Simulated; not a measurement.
**Nudged elastic band run: F4H5NW**

Input file:

```yaml
crystal:
  periodic: [false, false, false]
  atoms:
    - { symbol: W, position_ang: [-0.035808, -0.032047, 0.161639] }
    - { symbol: H, position_ang: [-0.117639, 0.200252, 1.856141] }
    - { symbol: F, position_ang: [1.451186, -1.024523, 0.765312] }
    - { symbol: F, position_ang: [-0.866023, 1.639047, -0.117826] }
    - { symbol: F, position_ang: [-1.845333, -0.510065, 0.392454] }
    - { symbol: F, position_ang: [-0.099857, -1.497909, -1.023928] }
    - { symbol: H, position_ang: [0.934453, 0.644245, -1.082202] }
    - { symbol: "N", position_ang: [1.494035, 1.556807, 0.908007] }
    - { symbol: H, position_ang: [2.444928, 1.226471, 0.730354] }
    - { symbol: H, position_ang: [1.359245, 2.431805, 0.3975] }
    - { symbol: H, position_ang: [1.420912, 1.762317, 1.905547] }
basis:
  gaussian: { orbitals: def2-SVP }
hamiltonian:
  xc: b3lyp
neb:
  order_check: false
  images: 5
  f_tol: 0.03
  max_iterations: 60
  final_atoms:
    - { symbol: W, position_ang: [0.42586013, 0.15191133, -0.31611944] }
    - { symbol: H, position_ang: [-0.78643903, 0.6059146, 3.50387308] }
    - { symbol: F, position_ang: [1.87829529, -0.91343856, 0.20041093] }
    - { symbol: F, position_ang: [-0.55940657, 1.72120148, -0.6135639] }
    - { symbol: F, position_ang: [-0.86929514, -0.0405323, 1.041413] }
    - { symbol: F, position_ang: [-0.2037233, -1.49032775, -0.99089473] }
    - { symbol: H, position_ang: [0.53703185, 0.36813049, -1.99980755] }
    - { symbol: "N", position_ang: [1.83460609, 1.4629062, -0.05373734] }
    - { symbol: H, position_ang: [2.81374307, 1.22483914, 0.10056279] }
    - { symbol: H, position_ang: [1.68254172, 2.462977, -0.18556089] }
    - { symbol: H, position_ang: [-0.61311511, 0.84281837, 4.20642206] }
  initial_path:
    images:
      - { positions_ang: [[-0.035808, -0.032047, 0.161639], [-0.117639, 0.200252, 1.856141], [1.451186, -1.024523, 0.765312], [-0.866023, 1.639047, -0.117826], [-1.845333, -0.510065, 0.392454], [-0.099857, -1.497909, -1.023928], [0.934453, 0.644245, -1.082202], [1.494035, 1.556807, 0.908007], [2.444928, 1.226471, 0.730354], [1.359245, 2.431805, 0.3975], [1.420912, 1.762317, 1.905547]] }
      - { positions_ang: [[-0.02314945, -0.02327008, 0.10936611], [-0.07336097, 0.13315996, 1.92901867], [1.58481212, -0.67969486, 0.50792209], [-0.58186072, 1.70743552, -0.07830874], [-1.84613169, -0.34717464, 0.26713545], [-0.06061419, -1.61715436, -0.67964704], [0.62008297, 0.42629166, -1.29318173], [1.51504744, 1.58406369, 0.85261264], [2.43070765, 1.26778219, 0.92455957], [1.37429093, 2.50753083, 0.43128881], [1.20027492, 1.4374301, 1.92223217]] }
      - { positions_ang: [[-0.01049091, -0.01449317, 0.05709321], [-0.02908294, 0.06606792, 2.00189634], [1.71843823, -0.33486672, 0.25053219], [-0.29769844, 1.77582404, -0.03879149], [-1.84693038, -0.18428429, 0.14181691], [-0.02137138, -1.73639971, -0.33536608], [0.30571293, 0.20833831, -1.50416146], [1.53605988, 1.61132038, 0.79721828], [2.4164873, 1.30909337, 1.11876514], [1.38933686, 2.58325666, 0.46507763], [0.97963783, 1.11254319, 1.93891734]] }
      - { positions_ang: [[0.00216764, -0.00571625, 0.00482032], [0.01519509, -0.00102412, 2.07477401], [1.85206435, 0.00996142, -0.00685772], [-0.01353616, 1.84421256, 0.00072577], [-1.84772907, -0.02139393, 0.01649836], [0.01787144, -1.85564507, 0.00891487], [-0.0086571, -0.00961503, -1.7151412], [1.55707232, 1.63857707, 0.74182392], [2.40226695, 1.35040456, 1.31297071], [1.4043828, 2.65898249, 0.49886644], [0.75900075, 0.78765629, 1.95560251]] }
      - { positions_ang: [[0.14339847, 0.04682627, -0.1021596], [-0.25201628, 0.20128879, 2.55114037], [1.860808, -0.29783857, 0.06223183], [-0.19549296, 1.80320887, -0.20403745], [-1.52158442, -0.02777339, 0.35813657], [-0.05599347, -1.73387263, -0.32435499], [0.17323921, 0.11630014, -1.81002998], [1.64958358, 1.58002012, 0.47663683], [2.53942566, 1.30854942, 0.90883474], [1.49710244, 2.59364733, 0.270724], [0.30162879, 0.80604365, 2.70587569]] }
      - { positions_ang: [[0.2846293, 0.0993688, -0.20913952], [-0.51922766, 0.40360169, 3.02750672], [1.86955164, -0.60563856, 0.13132138], [-0.37744977, 1.76220517, -0.40880068], [-1.19543978, -0.03415284, 0.69977479], [-0.12985839, -1.61210019, -0.65762486], [0.35513553, 0.24221532, -1.90491876], [1.74209484, 1.52146316, 0.21144974], [2.67658436, 1.26669428, 0.50469876], [1.58982208, 2.52831217, 0.04258155], [-0.15574316, 0.82443101, 3.45614888]] }
      - { positions_ang: [[0.42586013, 0.15191133, -0.31611944], [-0.78643903, 0.6059146, 3.50387308], [1.87829529, -0.91343856, 0.20041093], [-0.55940657, 1.72120148, -0.6135639], [-0.86929514, -0.0405323, 1.041413], [-0.2037233, -1.49032775, -0.99089473], [0.53703185, 0.36813049, -1.99980755], [1.83460609, 1.4629062, -0.05373734], [2.81374307, 1.22483914, 0.10056279], [1.68254172, 2.462977, -0.18556089], [-0.61311511, 0.84281837, 4.20642206]] }
```

Run as:

```bash
$ dft run input.yaml --threads 4 --pin off --max-ram 5120MiB --backend cpu --events-out ev --progress --plain --runs-dir out
```

Output, in part (warnings, iteration lines):

```
NEB end point (image 0): max|allowed force component| = 1.785e-2 eV/Å (the criterion of neb.relax_end_points is 1.000e-2)
NEB end point (image 6): max|allowed force component| = 1.712e-2 eV/Å (the criterion of neb.relax_end_points is 1.000e-2)
NEB iter   1: max|band force component| = 8.289e0 eV/Å  barrier→ = 9.4611 eV  barrier← = 9.2152 eV  Δτ_max = 0.2000 Å  (273 SCF iters)
NEB iter   2: max|band force component| = 5.502e0 eV/Å  barrier→ = 5.9416 eV  barrier← = 5.6957 eV  Δτ_max = 0.2000 Å  (227 SCF iters)
NEB iter   3: max|band force component| = 3.410e0 eV/Å  barrier→ = 3.1668 eV  barrier← = 2.9210 eV  Δτ_max = 0.2000 Å  (201 SCF iters)
NEB iter   4: max|band force component| = 2.400e0 eV/Å  barrier→ = 2.2112 eV  barrier← = 1.9653 eV  Δτ_max = 0.1012 Å  (193 SCF iters)
NEB iter   5: max|band force component| = 1.040e0 eV/Å  barrier→ = 2.1190 eV  barrier← = 1.8732 eV  Δτ_max = 0.2000 Å  (182 SCF iters)
NEB iter   6: max|band force component| = 2.794e0 eV/Å  barrier→ = 2.4019 eV  barrier← = 2.1561 eV  Δτ_max = 0.1046 Å  (185 SCF iters)
NEB iter   7: max|band force component| = 1.546e0 eV/Å  barrier→ = 1.8668 eV  barrier← = 1.6209 eV  Δτ_max = 0.1039 Å  (177 SCF iters)
NEB iter   8: max|band force component| = 1.075e0 eV/Å  barrier→ = 1.5288 eV  barrier← = 1.2829 eV  Δτ_max = 0.0982 Å  (180 SCF iters)
NEB iter   9: max|band force component| = 8.693e-1 eV/Å  barrier→ = 1.2578 eV  barrier← = 1.0119 eV  Δτ_max = 0.1020 Å  (171 SCF iters)
NEB iter  10: max|band force component| = 5.528e-1 eV/Å  barrier→ = 1.0242 eV  barrier← = 0.7783 eV  Δτ_max = 0.2000 Å  (175 SCF iters)
NEB iter  11: max|band force component| = 1.212e0 eV/Å  barrier→ = 0.7461 eV  barrier← = 0.5002 eV  Δτ_max = 0.1024 Å  (174 SCF iters)
NEB iter  12: max|band force component| = 4.677e-1 eV/Å  barrier→ = 0.7241 eV  barrier← = 0.4783 eV  CI = image 3  Δτ_max = 0.2000 Å  (179 SCF iters)
NEB iter  13: max|band force component| = 1.654e0 eV/Å  barrier→ = 0.8912 eV  barrier← = 0.6454 eV  CI = image 3  Δτ_max = 0.1043 Å  (183 SCF iters)
NEB iter  14: max|band force component| = 1.289e0 eV/Å  barrier→ = 0.9341 eV  barrier← = 0.6882 eV  CI = image 3  Δτ_max = 0.1017 Å  (178 SCF iters)
NEB iter  15: max|band force component| = 1.372e0 eV/Å  barrier→ = 1.0859 eV  barrier← = 0.8400 eV  CI = image 3  Δτ_max = 0.2000 Å  (173 SCF iters)
NEB iter  16: max|band force component| = 2.334e0 eV/Å  barrier→ = 1.5024 eV  barrier← = 1.2565 eV  CI = image 3  Δτ_max = 0.2000 Å  (181 SCF iters)
NEB iter  17: max|band force component| = 2.336e0 eV/Å  barrier→ = 1.6755 eV  barrier← = 1.4296 eV  CI = image 3  Δτ_max = 0.2000 Å  (187 SCF iters)
NEB iter  18: max|band force component| = 1.573e0 eV/Å  barrier→ = 1.7291 eV  barrier← = 1.4832 eV  CI = image 3  Δτ_max = 0.2000 Å  (187 SCF iters)
NEB iter  19: max|band force component| = 9.302e-1 eV/Å  barrier→ = 1.6963 eV  barrier← = 1.4505 eV  CI = image 3  Δτ_max = 0.2000 Å  (181 SCF iters)
NEB iter  20: max|band force component| = 1.324e0 eV/Å  barrier→ = 1.8491 eV  barrier← = 1.6032 eV  CI = image 3  Δτ_max = 0.0999 Å  (187 SCF iters)
NEB iter  21: max|band force component| = 8.629e-1 eV/Å  barrier→ = 1.8083 eV  barrier← = 1.5624 eV  CI = image 3  Δτ_max = 0.1002 Å  (176 SCF iters)
NEB iter  22: max|band force component| = 5.473e-1 eV/Å  barrier→ = 1.7389 eV  barrier← = 1.4931 eV  CI = image 3  Δτ_max = 0.1909 Å  (176 SCF iters)
NEB iter  23: max|band force component| = 5.117e-1 eV/Å  barrier→ = 1.6997 eV  barrier← = 1.4539 eV  CI = image 3  Δτ_max = 0.1987 Å  (172 SCF iters)
NEB iter  24: max|band force component| = 4.323e-1 eV/Å  barrier→ = 1.6704 eV  barrier← = 1.4245 eV  CI = image 3  Δτ_max = 0.2000 Å  (176 SCF iters)
NEB iter  25: max|band force component| = 4.334e-1 eV/Å  barrier→ = 1.6627 eV  barrier← = 1.4169 eV  CI = image 3  Δτ_max = 0.2000 Å  (175 SCF iters)
NEB iter  26: max|band force component| = 4.401e-1 eV/Å  barrier→ = 1.6388 eV  barrier← = 1.3930 eV  CI = image 3  Δτ_max = 0.0998 Å  (180 SCF iters)
NEB iter  27: max|band force component| = 7.314e-1 eV/Å  barrier→ = 1.5973 eV  barrier← = 1.3515 eV  CI = image 3  Δτ_max = 0.0503 Å  (173 SCF iters)
NEB iter  28: max|band force component| = 8.945e-1 eV/Å  barrier→ = 1.5702 eV  barrier← = 1.3243 eV  CI = image 3  Δτ_max = 0.1008 Å  (173 SCF iters)
NEB iter  29: max|band force component| = 1.364e0 eV/Å  barrier→ = 1.5512 eV  barrier← = 1.3054 eV  CI = image 3  Δτ_max = 0.2000 Å  (170 SCF iters)
NEB iter  30: max|band force component| = 5.525e-1 eV/Å  barrier→ = 1.7660 eV  barrier← = 1.5202 eV  CI = image 3  Δτ_max = 0.2000 Å  (180 SCF iters)
NEB iter  31: max|band force component| = 1.291e0 eV/Å  barrier→ = 1.6696 eV  barrier← = 1.4237 eV  CI = image 3  Δτ_max = 0.1002 Å  (185 SCF iters)
NEB iter  32: max|band force component| = 1.556e0 eV/Å  barrier→ = 1.6162 eV  barrier← = 1.3703 eV  CI = image 3  Δτ_max = 0.1016 Å  (167 SCF iters)
NEB iter  33: max|band force component| = 1.146e0 eV/Å  barrier→ = 1.6955 eV  barrier← = 1.4496 eV  CI = image 3  Δτ_max = 0.2000 Å  (177 SCF iters)
NEB iter  34: max|band force component| = 1.368e0 eV/Å  barrier→ = 1.6670 eV  barrier← = 1.4211 eV  CI = image 3  Δτ_max = 0.2000 Å  (175 SCF iters)
NEB iter  35: max|band force component| = 4.653e-1 eV/Å  barrier→ = 1.6989 eV  barrier← = 1.4530 eV  CI = image 3  Δτ_max = 0.1938 Å  (182 SCF iters)
NEB iter  36: max|band force component| = 4.417e-1 eV/Å  barrier→ = 1.6451 eV  barrier← = 1.3993 eV  CI = image 3  Δτ_max = 0.1538 Å  (176 SCF iters)
NEB iter  37: max|band force component| = 9.054e-1 eV/Å  barrier→ = 1.5870 eV  barrier← = 1.3411 eV  CI = image 3  Δτ_max = 0.0788 Å  (169 SCF iters)
NEB iter  38: max|band force component| = 6.485e-1 eV/Å  barrier→ = 1.6561 eV  barrier← = 1.4102 eV  CI = image 3  Δτ_max = 0.1524 Å  (171 SCF iters)
NEB iter  39: max|band force component| = 6.112e-1 eV/Å  barrier→ = 1.6506 eV  barrier← = 1.4047 eV  CI = image 3  Δτ_max = 0.1558 Å  (181 SCF iters)
NEB iter  40: max|band force component| = 5.306e-1 eV/Å  barrier→ = 1.6825 eV  barrier← = 1.4366 eV  CI = image 3  Δτ_max = 0.1522 Å  (181 SCF iters)
NEB iter  41: max|band force component| = 5.100e-1 eV/Å  barrier→ = 1.6553 eV  barrier← = 1.4094 eV  CI = image 3  Δτ_max = 0.1530 Å  (170 SCF iters)
NEB iter  42: max|band force component| = 5.008e-1 eV/Å  barrier→ = 1.6004 eV  barrier← = 1.3545 eV  CI = image 3  Δτ_max = 0.0781 Å  (162 SCF iters)
NEB iter  43: max|band force component| = 6.828e-1 eV/Å  barrier→ = 1.4635 eV  barrier← = 1.2177 eV  CI = image 3  Δτ_max = 0.0771 Å  (173 SCF iters)
NEB iter  44: max|band force component| = 6.040e-1 eV/Å  barrier→ = 1.3472 eV  barrier← = 1.1013 eV  CI = image 3  Δτ_max = 0.1537 Å  (170 SCF iters)
NEB iter  45: max|band force component| = 6.473e-1 eV/Å  barrier→ = 1.1266 eV  barrier← = 0.8808 eV  CI = image 3  Δτ_max = 0.0775 Å  (178 SCF iters)
NEB iter  46: max|band force component| = 7.038e-1 eV/Å  barrier→ = 1.1195 eV  barrier← = 0.8736 eV  CI = image 3  Δτ_max = 0.0773 Å  (165 SCF iters)
NEB iter  47: max|band force component| = 6.863e-1 eV/Å  barrier→ = 1.1141 eV  barrier← = 0.8682 eV  CI = image 3  Δτ_max = 0.1588 Å  (175 SCF iters)
NEB iter  48: max|band force component| = 7.113e-1 eV/Å  barrier→ = 1.2148 eV  barrier← = 0.9689 eV  CI = image 3  Δτ_max = 0.1600 Å  (174 SCF iters)
NEB iter  49: max|band force component| = 1.245e0 eV/Å  barrier→ = 1.4946 eV  barrier← = 1.2488 eV  CI = image 3  Δτ_max = 0.1997 Å  (170 SCF iters)
NEB iter  50: max|band force component| = 1.466e0 eV/Å  barrier→ = 1.5883 eV  barrier← = 1.3425 eV  CI = image 3  Δτ_max = 0.1994 Å  (181 SCF iters)
NEB iter  51: max|band force component| = 1.391e0 eV/Å  barrier→ = 2.0990 eV  barrier← = 1.8532 eV  CI = image 3  Δτ_max = 0.1986 Å  (176 SCF iters)
NEB iter  52: max|band force component| = 1.153e0 eV/Å  barrier→ = 2.2390 eV  barrier← = 1.9931 eV  CI = image 3  Δτ_max = 0.1999 Å  (176 SCF iters)
NEB iter  53: max|band force component| = 7.580e-1 eV/Å  barrier→ = 2.1565 eV  barrier← = 1.9107 eV  CI = image 3  Δτ_max = 0.0995 Å  (173 SCF iters)
NEB iter  54: max|band force component| = 6.404e-1 eV/Å  barrier→ = 2.1005 eV  barrier← = 1.8546 eV  CI = image 3  Δτ_max = 0.1000 Å  (173 SCF iters)
NEB iter  55: max|band force component| = 7.097e-1 eV/Å  barrier→ = 2.0525 eV  barrier← = 1.8066 eV  CI = image 3  Δτ_max = 0.0505 Å  (180 SCF iters)
NEB iter  56: max|band force component| = 4.373e-1 eV/Å  barrier→ = 2.0377 eV  barrier← = 1.7918 eV  CI = image 3  Δτ_max = 0.1013 Å  (169 SCF iters)
NEB iter  57: max|band force component| = 4.304e-1 eV/Å  barrier→ = 1.9961 eV  barrier← = 1.7503 eV  CI = image 3  Δτ_max = 0.1017 Å  (165 SCF iters)
NEB iter  58: max|band force component| = 7.085e-1 eV/Å  barrier→ = 1.8800 eV  barrier← = 1.6341 eV  CI = image 3  Δτ_max = 0.1007 Å  (158 SCF iters)
NEB iter  59: max|band force component| = 9.927e-1 eV/Å  barrier→ = 1.6461 eV  barrier← = 1.4002 eV  CI = image 3  Δτ_max = 0.1005 Å  (176 SCF iters)
NEB iter  60: max|band force component| = 9.799e-1 eV/Å  barrier→ = 1.3678 eV  barrier← = 1.1219 eV  CI = image 3  Δτ_max = 0.2000 Å  (172 SCF iters)
Error: NEB band did not converge after 60 iterations: max|band force component| = 9.80e-1 eV/Å (threshold 3.0e-2); raise `neb.max_iterations` in a new run, which can start from the last band evaluated (`neb.initial_path`, with `crystal.atoms` and `neb.final_atoms` set to its first and last images), …
```

It did not converge within its limit. The band didn't meet its force threshold, so its energies are provisional: the largest band force was still 0.98 eV/Å, and over the last iterations the top moved between 1.37 and 1.88 eV. Neighbouring images lie up to 4.8 Å apart, so the band is torn or far too coarse. Inner images lie below an end point, which means an intermediate or an end that isn't the lowest structure nearby. The orbitals stay closed-shell, which can raise the energy where a bond breaks towards radicals; this wasn't checked here.

Final band (atoms are numbered from 1 in the order of the input):

```json
{"image": "0", "path coordinate (Å)": "0.00", "energy (kJ/mol)": "0.0", "W1–H2 (Å)": "1.71", "N8–H11 (Å)": "1.02", "H2–H11 (Å)": "2.19"}
{"image": "1", "path coordinate (Å)": "4.78", "energy (kJ/mol)": "-4.4", "W1–H2 (Å)": "1.71", "N8–H11 (Å)": "1.02", "H2–H11 (Å)": "2.43"}
{"image": "2", "path coordinate (Å)": "9.56", "energy (kJ/mol)": "-0.3", "W1–H2 (Å)": "1.71", "N8–H11 (Å)": "1.02", "H2–H11 (Å)": "2.45"}
{"image": "3", "path coordinate (Å)": "14.33", "energy (kJ/mol)": "132.0", "W1–H2 (Å)": "1.86", "N8–H11 (Å)": "1.10", "H2–H11 (Å)": "1.31"}
{"image": "4", "path coordinate (Å)": "16.37", "energy (kJ/mol)": "45.8", "W1–H2 (Å)": "2.97", "N8–H11 (Å)": "2.62", "H2–H11 (Å)": "0.76"}
{"image": "5", "path coordinate (Å)": "18.41", "energy (kJ/mol)": "24.5", "W1–H2 (Å)": "3.64", "N8–H11 (Å)": "4.12", "H2–H11 (Å)": "0.76"}
{"image": "6", "path coordinate (Å)": "20.46", "energy (kJ/mol)": "23.7", "W1–H2 (Å)": "4.03", "N8–H11 (Å)": "4.95", "H2–H11 (Å)": "0.76"}
```

Run time: 13 min on 4 threads of Arm Neoverse V1, with other jobs on the host, peak memory 0.36 GiB.
